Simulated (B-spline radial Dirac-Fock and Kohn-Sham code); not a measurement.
# Satellites and hypersatellites of the K lines of Bk⁷⁺

System: berkelium as Bk⁷⁺, configuration 1s2 2s2 2p6 3s2 3p6 3d10 4s2 4p6 4d10 4f14 5s2 5p6 5d10 5f4 6s2 6p6.

Model: ΔSCF Dirac-Fock with Breit, self-energy and vacuum polarisation, finite nucleus, configuration average. Program: a B-spline atomic structure program. Each two-hole energy is an average over J within one jj subconfiguration, not an observable level; in light atoms, where LS coupling holds, the j-resolved values are not observed lines, and for a K spectator the Kα1 hypersatellite is nearly forbidden. Electron correlation is not included.

Lines without a spectator: Kα2 (K-L2) 107177.2 eV, Kα1 (K-L3) 112112.7 eV, Kβ3 (K-M2) 125397.8 eV, Kβ1 (K-M3) 126560.2 eV. Shifts in eV with one spectator hole (a dash: not computed, or left out as unreliable):

```csv
spectator hole,Kα2,Kα1,Kβ3,Kβ1
K (1s),+1545.4,+1766.1,+2033.7,+2087.2
L2 (2p1/2),+225.4,+335.7,–,+561.8
L3 (2p3/2),+115.1,+146.7,+326.5,–
M2 (3p1/2),–,+58.9,+96.4,+116.3
M3 (3p3/2),+20.05,–,+62.8,+67.3
M4 (3d3/2),+5.29,+3.48,–,–
M5 (3d5/2),-1.23,+5.02,–,–
```

Run: 54 s of CPU time on 1 thread of Neoverse-V2 (shared host), peak memory 0.62 GiB.
